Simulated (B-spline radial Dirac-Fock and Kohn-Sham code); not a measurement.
U⁵⁺: L2-M23M23 lines in intermediate coupling

System: the U⁵⁺ ion, 1s2 2s2 2p6 3s2 3p6 3d10 4s2 4p6 4d10 4f14 5s2 5p6 5d10 5f1 6s2 6p6.

The computed values come from a radial B-spline solver: Dirac-Fock energy differences between relaxed states, corrected for Breit and QED terms. The two-hole levels come from diagonalising the Coulomb interaction among the jj configurations; intensities are independent-particle Coulomb rates. Kinetic energies are from the vacuum level. Correlation and solid-state effects are left out. Open outer shells are spectators and are not coupled to the holes.

```
kinetic energy (eV)  J  leading jj holes (weight)  leading LS term (weight)
            10392.2  0                M2M2 (1.00)                ³P0 (0.65)
            11283.5  2                M2M3 (1.00)                ¹D2 (0.68)
            11295.9  1                M2M3 (1.00)                ³P1 (1.00)
            12150.0  0                M3M3 (1.00)                ¹S0 (0.65)
            12174.6  2                M3M3 (1.00)                ³P2 (0.68)
```

The intensity is shared as follows: 11283.5 eV 48.3 %, 10392.2 eV 28.3 %, 11295.9 eV 22.3 %, 12150.0 eV 0.6 %, 12174.6 eV 0.4 %.

The strongest line, by its leading LS label ¹D2, lies at 11283.5 eV. The mean weight of the leading component is 1.00 in jj and 0.73 in LS coupling, so jj labels describe these levels better.
